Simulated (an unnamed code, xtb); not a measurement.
One start relaxed at several levels (xtb for GFN2-xTB, else the unnamed code in def2-TZVPD with def2 ECPs; the unnamed code runs restricted): [InOCl2]−, start shape: T-shaped, trans Cl/O.

```xyz
4

In     0.0753    -0.3521     0.5047
O      0.6479     0.8616     1.7822
Cl    -0.6710    -1.9341    -1.1605
Cl    -0.0521     1.4246    -1.1262
```
Charge -1, spin multiplicity 1.

Bonds are judged by distance (1.2 times the sum of covalent radii, 1.32 for bridging hydrogen, 1.5 where pieces are held stiffly; atoms across a flat four-ring of two O, N, S or halogen bridges, and doubly bridged s-block atoms, are not joined).

| level | first stationary point | lowering from it (kcal/mol) | final structure | point group | Cl–In bonds (Å) | In–O bonds (Å) | lowest mode (cm⁻¹) | rough cost (core-s, shared machine) |
|---|---|---|---|---|---|---|---|---|
| GFN2-xTB | minimum | 0.0 | same bonds, trigonal planar | C2v | 2.388 | 1.832 | 91 | - |
| PBE0-D3(BJ) | minimum | 0.0 | same bonds, planar with angles of 99°, 130° and 130° | C2v | 2.411 | 1.877 | 106 | 200 |
